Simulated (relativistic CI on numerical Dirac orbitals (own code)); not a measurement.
# Line list: Electric-dipole lines, Lr XLIV

These numbers are calculated, not measured: Dirac-Coulomb-Breit CI, KLI orbitals optimised for each configuration, model QED, unscaled Slater integrals (own radial code, finite nucleus).

CI space (outside the closed core [Ar] 3d10 4s2): 4p6.4d10.4f14, 4p6.4d10.4f13.5s, 4p6.4d10.4f12.5s2, 4p6.4d10.4f13.5p, 4p6.4d10.4f12.5s.5p, 4p6.4d10.4f13.5d, 4p6.4d10.4f12.5p2, 4p6.4d9.4f14.5s, 4p6.4d10.4f12.5s.5d, 4p6.4d9.4f13.5s2, 4p6.4d10.4f13.5f, 4p6.4d10.4f12.5p.5d, 4p6.4d9.4f13.5s.5p, 4p6.4d9.4f14.5p, 4p6.4d10.4f13.6s, 4p6.4d10.4f13.5g, 4p6.4d10.4f12.5d2, 4p6.4d9.4f13.5p2, 4p6.4d9.4f13.5s.5d, 4p6.4d10.4f13.6p, 4p6.4d8.4f14.5s2, 4p6.4d9.4f14.5d, 4p5.4d10.4f13.5s2, 4p6.4d10.4f13.6d, 4p6.4d9.4f13.5p.5d, 4p5.4d10.4f14.5s, 4p6.4d8.4f14.5s.5p, 4p5.4d10.4f13.5s.5p, 4p6.4d10.4f13.6f, 4p6.4d9.4f14.5f, 4p6.4d10.4f13.7s, 4p6.4d9.4f13.5d2, 4p6.4d8.4f14.5p2, 4p6.4d8.4f14.5s.5d, 4p6.4d10.4f13.7p, 4p5.4d10.4f14.5p. Levels of other configurations are missing.

```csv
λ vac (nm),Lower,Upper,A (s⁻¹),gf,Branching (%)
2.4354,4p6.4d10.4f13.5s 3F°_3 [5],4p6.4d9.4f14.5s 3D_2 [111],5.87e+12,2.61e+00,93.2
2.7517,4p6.4d10.4f13.5s 1F°_3 [3],4p6.4d9.4f14.5s 1D_2 [93],4.34e+12,2.46e+00,95.5
2.7545,4p6.4d10.4f13.5p 3G_4 [7],4p6.4d9.4f14.5p 3F°_3 [114],4.15e+12,3.30e+00,90.4
2.7548,4p6.4d10.4f13.5p 3D_3 [6],4p6.4d9.4f14.5p 3P°_2 [113],4.54e+12,2.58e+00,94.7
2.7562,4p6.4d10.4f13.5s 3F°_4 [2],4p6.4d9.4f14.5s 3D_3 [91],4.16e+12,3.32e+00,92.2
2.7574,4p6.4d10.4f13.5p 3G_5 [10],4p6.4d9.4f14.5p 3F°_4 [314],4.26e+12,4.37e+00,70.1
4.0269,4p6.4d10.4f12.5s.5p 3I°_7 [36],4p6.4d10.4f12.5s.5d 3K_8 [325],2.87e+12,1.19e+01,98.5
4.0548,4p6.4d10.4f13.5p 3G_4 [7],4p6.4d10.4f13.5d 3G°_4 [38],1.46e+12,3.24e+00,57.4
4.0614,4p6.4d10.4f13.5p 3D_3 [6],4p6.4d10.4f13.5d 3F°_3 [35],1.85e+12,3.20e+00,75.8
4.0900,4p6.4d10.4f13.5p 3G_3 [8],4p6.4d10.4f13.5d 3H°_4 [52],2.42e+12,5.47e+00,97.5
4.0949,4p6.4d10.4f13.5p 3G_4 [7],4p6.4d10.4f13.5d 3H°_5 [34],2.42e+12,6.70e+00,97.7
4.1214,4p6.4d10.4f13.5p 3D_3 [6],4p6.4d10.4f13.5d 3P°_2 [32],2.17e+12,2.76e+00,97.6
4.6964,4p6.4d10.4f12.5s2 1I_6 [26],4p6.4d10.4f12.5s.5p 1I°_6 [200],2.13e+12,9.14e+00,99.9
4.7248,4p6.4d10.4f12.5s2 3H_6 [18],4p6.4d10.4f12.5s.5p 3H°_6 [136],2.02e+12,8.80e+00,99.9
4.7255,4p6.4d10.4f12.5s2 3H_5 [22],4p6.4d10.4f12.5s.5p 3H°_5 [175],1.52e+12,5.59e+00,77.7
4.7429,4p6.4d10.4f12.5s2 3F_4 [19],4p6.4d10.4f12.5s.5p 3G°_5 [138],1.66e+12,6.16e+00,83.1
4.7550,4p6.4d10.4f12.5s2 3F_4 [19],4p6.4d10.4f12.5s.5p 3F°_4 [137],1.73e+12,5.29e+00,99.9
4.7592,4p6.4d10.4f12.5s2 3H_4 [28],4p6.4d10.4f12.5s.5p 3I°_5 [215],1.98e+12,7.39e+00,99.5
4.7675,4p6.4d10.4f12.5s2 3H_5 [22],4p6.4d10.4f12.5s.5p 3I°_6 [168],1.97e+12,8.72e+00,99.9
4.7711,4p6.4d10.4f12.5s2 1I_6 [26],4p6.4d10.4f12.5s.5p 1K°_7 [192],1.89e+12,9.67e+00,100.0
4.7735,4p6.4d10.4f12.5s2 3H_6 [18],4p6.4d10.4f12.5s.5p 3I°_7 [134],1.97e+12,1.01e+01,100.0
4.7855,4p6.4d10.4f12.5s2 3H_6 [18],4p6.4d10.4f12.5s.5p 3G°_5 [132],1.44e+12,5.43e+00,81.4
4.8021,4p6.4d10.4f13.5s 3F°_4 [2],4p6.4d10.4f13.5p 3F_4 [13],8.60e+11,2.68e+00,59.6
4.8583,4p6.4d10.4f13.5s 1F°_3 [3],4p6.4d10.4f13.5p 1F_3 [12],1.07e+12,2.65e+00,77.8
4.8775,4p6.4d10.4f13.5s 3F°_4 [2],4p6.4d10.4f13.5p 3G_5 [10],1.39e+12,5.45e+00,100.0
4.8778,4p6.4d10.4f13.5s 3F°_3 [5],4p6.4d10.4f13.5p 3G_4 [15],1.39e+12,4.45e+00,99.7
4.8925,4p6.4d10.4f13.5s 1F°_3 [3],4p6.4d10.4f13.5p 1D_2 [11],1.30e+12,2.33e+00,99.6
7.2445,4p6.4d10.4f13.5p 3G_4 [15],4p6.4d10.4f13.5d 3H°_5 [90],6.25e+11,5.41e+00,99.6
7.2448,4p6.4d10.4f13.5p 3F_4 [13],4p6.4d10.4f13.5d 3G°_5 [72],4.43e+11,3.83e+00,68.8
7.2517,4p6.4d10.4f13.5p 3G_5 [10],4p6.4d10.4f13.5d 3H°_6 [64],5.86e+11,6.01e+00,99.9
```

Terms are leading LS components. Brackets give the number of a level in order of energy, since labels repeat. The list gives strong lines, with weight on those to low levels, without lines whose two gauges differ by over a factor of 2.5, among the lowest 400 of 4998 levels, so that lines to higher ones, which can be the strongest, are missing. Levels whose partners in the same complex of configurations lie outside the list can be far off, and so can their lines. Rates are taken at the computed energies, electric ones in the length gauge.

At this charge energies of transitions that change n are usually good to better than 1 %, and those within a shell (Δn = 0) to a few per cent.

LS names give the leading component of a level, which can be under half, so a name can repeat, a term be missing and a line seem to break the LS rules.

Timing: the run behind this took 7.9 s on one thread (processor not recorded).
